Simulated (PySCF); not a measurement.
PySCF input (TPSS/def2-TZVPD):

```python
from pyscf import gto, scf, dft

mol = gto.M(
    atom='''
    F    -0.00000000   -0.00000000   -1.72816969
    F     0.00000000    0.00000000    0.00000000
    F     0.00000000    0.00000000    1.72816969
    ''',
    basis='def2-tzvpd',
    charge=-1,
    spin=0,
    verbose=4,
)

mf = dft.RKS(mol, xc='tpss').density_fit(auxbasis='def2-universal-jkfit')
mf.grids.level = 3
mf.conv_tol = 1e-9
mf.max_cycle = 100
mf.max_memory = 1500
mf.kernel()
if not mf.converged:
    mf = mf.newton()
    mf.kernel(mf.make_rdm1())
mf.analyze()
```

Output:

```
PySCF version 2.14.0

[INPUT] verbose = 4
[INPUT] num. atoms = 3
[INPUT] num. electrons = 28
[INPUT] charge = -1
[INPUT] spin (= nelec alpha-beta = 2S) = 0
[INPUT] symmetry False subgroup None
[INPUT] Mole.unit = angstrom
[INPUT] Symbol           X                Y                Z      unit          X                Y                Z       unit  Magmom
[INPUT]  1 F      0.000000000000   0.000000000000  -1.728169690000 AA    0.000000000000   0.000000000000  -3.265767410875 Bohr   0.0
[INPUT]  2 F      0.000000000000   0.000000000000   0.000000000000 AA    0.000000000000   0.000000000000   0.000000000000 Bohr   0.0
[INPUT]  3 F      0.000000000000   0.000000000000   1.728169690000 AA    0.000000000000   0.000000000000   3.265767410875 Bohr   0.0

nuclear repulsion = 62.00686531616
number of shells = 42
number of NR pGTOs = 165
number of NR cGTOs = 120
basis = def2-tzvpd
ecp = {}

******** <class 'pyscf.df.df_jk.DFRKS'> ********
method = DFRKS
initial guess = minao
damping factor = 0
level_shift factor = 0
DIIS = <class 'pyscf.scf.diis.CDIIS'>
diis_start_cycle = 1
diis_space = 8
diis_damp = 0
SCF conv_tol = 1e-09
SCF conv_tol_grad = None
SCF max_cycles = 100
direct_scf = False
XC library pyscf.dft.libxc version 7.1.2
    S. Lehtola, C. Steigemann, M. J. T. Oliveira, and M. A. L. Marques,  SoftwareX 7, 1–5 (2018)
XC functionals = tpss
    J. Tao, J. P. Perdew, V. N. Staroverov, and G. E. Scuseria,  Phys. Rev. Lett. 91, 146401 (2003)
    J. P. Perdew, J. Tao, V. N. Staroverov, and G. E. Scuseria,  J. Chem. Phys. 120, 6898 (2004)
    J. Tao, J. P. Perdew, V. N. Staroverov, and G. E. Scuseria,  Phys. Rev. Lett. 91, 146401 (2003)
    J. P. Perdew, J. Tao, V. N. Staroverov, and G. E. Scuseria,  J. Chem. Phys. 120, 6898 (2004)
radial grids:
    Treutler-Ahlrichs [JCP 102, 346 (1995); DOI:10.1063/1.469408] (M4) radial grids

becke partition: Becke, JCP 88, 2547 (1988); DOI:10.1063/1.454033
pruning grids: <function nwchem_prune>
grids dens level: 3
symmetrized grids: False
atomic radii adjust function: <function treutler_atomic_radii_adjust>
small_rho_cutoff = 0
Set gradient conv threshold to 3.16228e-05
Initial guess from minao.
tot grids = 42792
init E= -299.372369518983
  HOMO = -0.387121869212734  LUMO = -0.271076625931499  gap/eV = 3.15775
cycle= 1 E= -299.499541498739  delta_E= -0.127  |g|= 0.707  |ddm|= 1.11
  HOMO = 0.0733013045017285  LUMO = 0.13839527198099  gap/eV = 1.77130
cycle= 2 E= -298.987625544411  delta_E= 0.512  |g|= 1.88  |ddm|=  1.5
  HOMO = -0.0352909559594845  LUMO = 0.0687423759585357  gap/eV = 2.83089
cycle= 3 E= -299.559585014546  delta_E= -0.572  |g|= 0.411  |ddm|= 1.16
  HOMO = -0.0659225125827169  LUMO = 0.0298727662919589  gap/eV = 2.60672
cycle= 4 E= -299.587331373848  delta_E= -0.0277  |g|= 0.0747  |ddm|= 0.204
  HOMO = -0.0590757873906875  LUMO = 0.0394084314127667  gap/eV = 2.67989
cycle= 5 E= -299.588330368077  delta_E= -0.000999  |g|= 0.00906  |ddm|= 0.049
  HOMO = -0.0599838175719333  LUMO = 0.0381952091690394  gap/eV = 2.67159
cycle= 6 E= -299.588346235771  delta_E= -1.59e-05  |g|= 0.00155  |ddm|= 0.00483
  HOMO = -0.0602412487644635  LUMO = 0.037932404083854  gap/eV = 2.67144
cycle= 7 E= -299.588346627995  delta_E= -3.92e-07  |g|= 0.000216  |ddm|= 0.000778
  HOMO = -0.0602493772745389  LUMO = 0.0379327864852428  gap/eV = 2.67167
cycle= 8 E= -299.588346636439  delta_E= -8.44e-09  |g|= 2.34e-05  |ddm|= 9.93e-05
  HOMO = -0.0602502821575831  LUMO = 0.0379313941576314  gap/eV = 2.67166
cycle= 9 E= -299.588346636552  delta_E= -1.13e-10  |g|= 2.27e-06  |ddm|= 1.2e-05
  HOMO = -0.0602503851087463  LUMO = 0.0379315124847253  gap/eV = 2.67167
Extra cycle  E= -299.58834663654  delta_E= 1.22e-11  |g|= 8.78e-06  |ddm|= 4.25e-06
converged SCF energy = -299.58834663654
**** SCF Summaries ****
Total Energy =                        -299.588346636540052
Nuclear Repulsion Energy =              62.006865316160010
One-electron Energy =                 -549.979535499137683
Two-electron Energy =                  188.384323546437599
Two-electron Coulomb Energy =          219.827957543712813
DFT Exchange-Correlation Energy =      -31.443633997275224
HOMO-LUMO gap [eV] =                     2.671665515592065
**** MO energy ****
MO #1   energy= -24.2224043297032  occ= 2
MO #2   energy= -24.1483221064318  occ= 2
MO #3   energy= -24.1483125975327  occ= 2
MO #4   energy= -0.882725413999296 occ= 2
MO #5   energy= -0.800850029899103 occ= 2
MO #6   energy= -0.753779899601498 occ= 2
MO #7   energy= -0.230898712036009 occ= 2
MO #8   energy= -0.150556523952938 occ= 2
MO #9   energy= -0.150556523952873 occ= 2
MO #10  energy= -0.0872636709021888 occ= 2
MO #11  energy= -0.087263670902116 occ= 2
MO #12  energy= -0.0824072063949688 occ= 2
MO #13  energy= -0.0602503851087654 occ= 2
MO #14  energy= -0.0602503851087463 occ= 2
MO #15  energy= 0.0379315124847253 occ= 0
MO #16  energy= 0.192274156885273  occ= 0
MO #17  energy= 0.217991575954298  occ= 0
MO #18  energy= 0.247871117207235  occ= 0
MO #19  energy= 0.247871117207243  occ= 0
MO #20  energy= 0.279465431648375  occ= 0
MO #21  energy= 0.280546003552041  occ= 0
MO #22  energy= 0.28054600355206   occ= 0
MO #23  energy= 0.345010605979087  occ= 0
MO #24  energy= 0.345010605979162  occ= 0
MO #25  energy= 0.361099200052965  occ= 0
MO #26  energy= 0.483233459793802  occ= 0
MO #27  energy= 0.489151102292337  occ= 0
MO #28  energy= 0.613025853565577  occ= 0
MO #29  energy= 0.613030604200855  occ= 0
MO #30  energy= 0.689865338442243  occ= 0
MO #31  energy= 0.689868674962491  occ= 0
MO #32  energy= 0.735775870296726  occ= 0
MO #33  energy= 0.735775870296737  occ= 0
MO #34  energy= 0.745546188411379  occ= 0
MO #35  energy= 0.811250251052383  occ= 0
MO #36  energy= 0.837539665830601  occ= 0
MO #37  energy= 0.837539665830654  occ= 0
MO #38  energy= 0.838691087014605  occ= 0
MO #39  energy= 0.838691087014649  occ= 0
MO #40  energy= 0.852243059636749  occ= 0
MO #41  energy= 0.852244356966939  occ= 0
MO #42  energy= 0.866493566532815  occ= 0
MO #43  energy= 0.866493566532885  occ= 0
MO #44  energy= 0.953330611844407  occ= 0
MO #45  energy= 1.09428010186911   occ= 0
MO #46  energy= 1.12536802013059   occ= 0
MO #47  energy= 1.14524654468359   occ= 0
MO #48  energy= 1.14524654468359   occ= 0
MO #49  energy= 1.27024841874267   occ= 0
MO #50  energy= 1.32806689807973   occ= 0
MO #51  energy= 1.32806689807978   occ= 0
MO #52  energy= 1.34229801530764   occ= 0
MO #53  energy= 1.76100056684222   occ= 0
MO #54  energy= 1.7682245650404    occ= 0
MO #55  energy= 2.26439401852819   occ= 0
MO #56  energy= 2.3802348406268    occ= 0
MO #57  energy= 2.38023484062683   occ= 0
MO #58  energy= 2.40623273393672   occ= 0
MO #59  energy= 2.40623312987115   occ= 0
MO #60  energy= 2.44658708639628   occ= 0
MO #61  energy= 2.44659245673095   occ= 0
MO #62  energy= 2.48493740951151   occ= 0
MO #63  energy= 2.48494003761449   occ= 0
MO #64  energy= 2.50389430698861   occ= 0
MO #65  energy= 2.50389430698863   occ= 0
MO #66  energy= 2.55468553478448   occ= 0
MO #67  energy= 2.62634073580374   occ= 0
MO #68  energy= 2.62634073580378   occ= 0
MO #69  energy= 3.1260201795354    occ= 0
MO #70  energy= 3.33751308095685   occ= 0
MO #71  energy= 3.4317886033959    occ= 0
MO #72  energy= 3.43178860339594   occ= 0
MO #73  energy= 3.56686920471749   occ= 0
MO #74  energy= 3.56686920471752   occ= 0
MO #75  energy= 3.58612204293745   occ= 0
MO #76  energy= 3.5861220429375    occ= 0
MO #77  energy= 3.92464015136625   occ= 0
MO #78  energy= 4.06470766491176   occ= 0
MO #79  energy= 4.07952922583824   occ= 0
MO #80  energy= 4.54983718014937   occ= 0
MO #81  energy= 4.79558103316242   occ= 0
MO #82  energy= 6.98592215859929   occ= 0
MO #83  energy= 6.98592215859931   occ= 0
MO #84  energy= 7.01570596406703   occ= 0
MO #85  energy= 7.07259642551384   occ= 0
MO #86  energy= 7.07265566713945   occ= 0
MO #87  energy= 7.10793802756543   occ= 0
MO #88  energy= 7.10793802756549   occ= 0
MO #89  energy= 7.12870866125279   occ= 0
MO #90  energy= 7.12875273402962   occ= 0
MO #91  energy= 7.13027879101273   occ= 0
MO #92  energy= 7.13032172635271   occ= 0
MO #93  energy= 7.14581200828907   occ= 0
MO #94  energy= 7.1458120082891    occ= 0
MO #95  energy= 7.14583605130789   occ= 0
MO #96  energy= 7.14583605130793   occ= 0
MO #97  energy= 7.16301720780914   occ= 0
MO #98  energy= 7.16301720780921   occ= 0
MO #99  energy= 7.18391108953078   occ= 0
MO #100 energy= 7.21731820746501   occ= 0
MO #101 energy= 7.21731820746506   occ= 0
MO #102 energy= 7.44176009578359   occ= 0
MO #103 energy= 8.50905526483549   occ= 0
MO #104 energy= 8.50905526483554   occ= 0
MO #105 energy= 8.54099826439853   occ= 0
MO #106 energy= 8.58640188782504   occ= 0
MO #107 energy= 8.58655713191387   occ= 0
MO #108 energy= 8.63866302927297   occ= 0
MO #109 energy= 8.63877877496466   occ= 0
MO #110 energy= 8.66353140115971   occ= 0
MO #111 energy= 8.66366106108082   occ= 0
MO #112 energy= 8.69160356650288   occ= 0
MO #113 energy= 8.69160356650293   occ= 0
MO #114 energy= 8.82599752844191   occ= 0
MO #115 energy= 8.82599752844193   occ= 0
MO #116 energy= 8.99052132581036   occ= 0
MO #117 energy= 9.61725479592858   occ= 0
MO #118 energy= 56.7755285644889   occ= 0
MO #119 energy= 57.2915328942675   occ= 0
MO #120 energy= 57.6809624047201   occ= 0
 ** Mulliken pop on meta-lowdin orthogonal AOs  **
 ** Mulliken pop  **
pop of  0 F 1s            1.99997
pop of  0 F 2s            1.98542
pop of  0 F 3s            0.00266
pop of  0 F 4s            0.00108
pop of  0 F 5s            0.00060
pop of  0 F 6s            0.00029
pop of  0 F 2px           1.99316
pop of  0 F 2py           1.99316
pop of  0 F 2pz           1.44805
pop of  0 F 3px           0.00542
pop of  0 F 3py           0.00542
pop of  0 F 3pz           0.00079
pop of  0 F 4px           0.00017
pop of  0 F 4py           0.00017
pop of  0 F 4pz           0.00005
pop of  0 F 5px           0.00012
pop of  0 F 5py           0.00012
pop of  0 F 5pz           0.00010
pop of  0 F 3dxy          0.00000
pop of  0 F 3dyz          0.00019
pop of  0 F 3dz^2         0.00038
pop of  0 F 3dxz          0.00019
pop of  0 F 3dx2-y2       0.00000
pop of  0 F 4dxy          0.00000
pop of  0 F 4dyz          0.00019
pop of  0 F 4dz^2         0.00015
pop of  0 F 4dxz          0.00019
pop of  0 F 4dx2-y2       0.00000
pop of  0 F 5dxy          0.00000
pop of  0 F 5dyz          0.00024
pop of  0 F 5dz^2         0.00022
pop of  0 F 5dxz          0.00024
pop of  0 F 5dx2-y2       0.00000
pop of  0 F 4f-3          0.00000
pop of  0 F 4f-2          0.00000
pop of  0 F 4f-1          0.00001
pop of  0 F 4f+0          0.00002
pop of  0 F 4f+1          0.00001
pop of  0 F 4f+2          0.00000
pop of  0 F 4f+3          0.00000
pop of  1 F 1s            1.99997
pop of  1 F 2s            1.99939
pop of  1 F 3s            0.00196
pop of  1 F 4s            0.00038
pop of  1 F 5s            0.00018
pop of  1 F 6s            0.00014
pop of  1 F 2px           1.99829
pop of  1 F 2py           1.99829
pop of  1 F 2pz           1.11458
pop of  1 F 3px           0.00047
pop of  1 F 3py           0.00047
pop of  1 F 3pz           0.00161
pop of  1 F 4px           0.00010
pop of  1 F 4py           0.00010
pop of  1 F 4pz           0.00034
pop of  1 F 5px           0.00040
pop of  1 F 5py           0.00040
pop of  1 F 5pz           0.00016
pop of  1 F 3dxy          0.00000
pop of  1 F 3dyz          0.00064
pop of  1 F 3dz^2         0.00146
pop of  1 F 3dxz          0.00064
pop of  1 F 3dx2-y2       0.00000
pop of  1 F 4dxy          0.00000
pop of  1 F 4dyz          0.00054
pop of  1 F 4dz^2         0.00023
pop of  1 F 4dxz          0.00054
pop of  1 F 4dx2-y2       0.00000
pop of  1 F 5dxy          0.00000
pop of  1 F 5dyz          0.00052
pop of  1 F 5dz^2         0.00003
pop of  1 F 5dxz          0.00052
pop of  1 F 5dx2-y2       0.00000
pop of  1 F 4f-3          0.00000
pop of  1 F 4f-2          0.00000
pop of  1 F 4f-1          0.00002
pop of  1 F 4f+0          0.00004
pop of  1 F 4f+1          0.00002
pop of  1 F 4f+2          0.00000
pop of  1 F 4f+3          0.00000
pop of  2 F 1s            1.99997
pop of  2 F 2s            1.98542
pop of  2 F 3s            0.00266
pop of  2 F 4s            0.00108
pop of  2 F 5s            0.00060
pop of  2 F 6s            0.00029
pop of  2 F 2px           1.99316
pop of  2 F 2py           1.99316
pop of  2 F 2pz           1.44805
pop of  2 F 3px           0.00542
pop of  2 F 3py           0.00542
pop of  2 F 3pz           0.00079
pop of  2 F 4px           0.00017
pop of  2 F 4py           0.00017
pop of  2 F 4pz           0.00005
pop of  2 F 5px           0.00012
pop of  2 F 5py           0.00012
pop of  2 F 5pz           0.00010
pop of  2 F 3dxy          0.00000
pop of  2 F 3dyz          0.00019
pop of  2 F 3dz^2         0.00038
pop of  2 F 3dxz          0.00019
pop of  2 F 3dx2-y2       0.00000
pop of  2 F 4dxy          0.00000
pop of  2 F 4dyz          0.00019
pop of  2 F 4dz^2         0.00015
pop of  2 F 4dxz          0.00019
pop of  2 F 4dx2-y2       0.00000
pop of  2 F 5dxy          0.00000
pop of  2 F 5dyz          0.00024
pop of  2 F 5dz^2         0.00022
pop of  2 F 5dxz          0.00024
pop of  2 F 5dx2-y2       0.00000
pop of  2 F 4f-3          0.00000
pop of  2 F 4f-2          0.00000
pop of  2 F 4f-1          0.00001
pop of  2 F 4f+0          0.00002
pop of  2 F 4f+1          0.00001
pop of  2 F 4f+2          0.00000
pop of  2 F 4f+3          0.00000
 ** Mulliken atomic charges  **
charge of    0F =     -0.43877
charge of    1F =     -0.12246
charge of    2F =     -0.43877

WARN: System has nonzero charge -1; the dipole moment is origin-dependent.
Location of origin: [0. 0. 0.]

Dipole moment(X, Y, Z, Debye): -0.00000,  0.00000,  0.00000
```

It need not be the lowest isomer of its formula.
